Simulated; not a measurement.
Results of a calculation; reference values are marked as such.
All-electron atom: Zr+ in [Kr] 4d1.75 5s1 4f0.25 (fractional occupations, a model configuration).

Code: a radial shooting solver on a logarithmic mesh with Libxc functionals. Model: scalar-relativistic Kohn-Sham, SCAN, spin-unpolarised, spherical densities, finite nucleus; meta-GGA in the generalised Kohn-Sham scheme; Fermi nuclear charge, rms radius 4.2694 fm.

Energy parts (eV):
| part | energy |
|---|---|
| total | -97933.093 |
| kinetic | 100699.069 |
| electron-nucleus | -235452.626 |
| Hartree | 39933.168 |
| exchange-correlation | -3112.704 |

Orbitals (lengths in bohr, moments of r in powers of bohr; r(max) is where P^2 peaks; r(90%) holds 90 % of the orbital's charge):
[
 {"orbital": "1s", "occ.": "2", "eigenvalue (eV)": "-17874.93", "<r^4>": "8.891e-06", "r(max)": "0.02414", "r(90%)": "0.0664"},
 {"orbital": "2s", "occ.": "2", "eigenvalue (eV)": "-2497.041", "<r^4>": "0.001672", "r(max)": "0.1368", "r(90%)": "0.251"},
 {"orbital": "2p", "occ.": "6", "eigenvalue (eV)": "-2224.751", "<r^4>": "0.001205", "r(max)": "0.1095", "r(90%)": "0.231"},
 {"orbital": "3s", "occ.": "2", "eigenvalue (eV)": "-421.9870", "<r^4>": "0.08950", "r(max)": "0.4076", "r(90%)": "0.676"},
 {"orbital": "3p", "occ.": "6", "eigenvalue (eV)": "-332.3067", "<r^4>": "0.1013", "r(max)": "0.4021", "r(90%)": "0.698"},
 {"orbital": "3d", "occ.": "10", "eigenvalue (eV)": "-185.9572", "<r^4>": "0.1218", "r(max)": "0.3484", "r(90%)": "0.727"},
 {"orbital": "4s", "occ.": "2", "eigenvalue (eV)": "-65.0101", "<r^4>": "4.241", "r(max)": "1.080", "r(90%)": "1.77"},
 {"orbital": "4p", "occ.": "6", "eigenvalue (eV)": "-42.1574", "<r^4>": "7.251", "r(max)": "1.178", "r(90%)": "2.02"},
 {"orbital": "4d", "occ.": "1.75", "eigenvalue (eV)": "-11.4548", "<r^4>": "54.05", "r(max)": "1.549", "r(90%)": "3.34"},
 {"orbital": "4f", "occ.": "0.25", "eigenvalue (eV)": "-1.6649", "<r^4>": "34970", "r(max)": "11.27", "r(90%)": "17.0"},
 {"orbital": "5s", "occ.": "1", "eigenvalue (eV)": "-11.0138", "<r^4>": "244.3", "r(max)": "3.003", "r(90%)": "4.88"}
]

The highest occupied level is 4f at -1.665 eV. The electron density at the nucleus is 7.605e+04 e/bohr^3 (large components only).

Empty levels of this run are not shown, since the potential may be unsettled where no density lies.

The calculation behind this needed 0.17 s of wall time on one thread (processor not recorded).
